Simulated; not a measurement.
A geometry optimisation was started from the structure below. WF5(OH), ligands placed rigidly round W1: pentagonal pyramidal.

```xyz
8

W     -0.1016     0.3219    -0.0193
F     -0.1016     0.3219     1.8193
F      1.7413     0.3219    -0.2783
F      0.4680     2.0750    -0.2784
F     -1.5931     1.4056    -0.2784
F     -1.5929    -0.7616    -0.2784
O      0.4533    -1.3858    -0.2717
H      0.7265    -2.2991    -0.4148
```
Charge 0, spin multiplicity 3.

Level of theory: PBE0/def2-TZVP with def2 ECPs, unrestricted.

After 36 energy evaluations the energy has fallen by 71.2 kcal/mol and the intended bonds are there, in a shape that is six-coordinate with largest angles of 178° and 176°, trans F/F, F/F, F/O. The end point (Cs): minimum.

Final distances W1–F2 1.847 Å, W1–F3 1.837 Å, W1–F4 1.884 Å, W1–F5 1.837 Å, W1–F6 1.905 Å, W1–O7 2.258 Å; angles at W1 76, 76, 83, 89, 89, 89, 91, 91, 94, 95, 104, 104, 152, 176, 178°.

At the end point <S²> = 2.00. Spin–orbit coupling is left out, which matters for heavy atoms. The multiplicity was held at 3; other spin states were not computed. WF5(OH) is a d⁰ W(VI) compound with a closed-shell singlet ground state, so this triplet is an excited state, and the shape and the long W–O bond are those of the triplet. Bonds are judged by distance (1.2 times the sum of covalent radii, 1.32 for bridging hydrogen, 1.5 where pieces are held stiffly; atoms across a flat four-ring of two O, N, S or halogen bridges, and doubly bridged s-block atoms, are not joined).
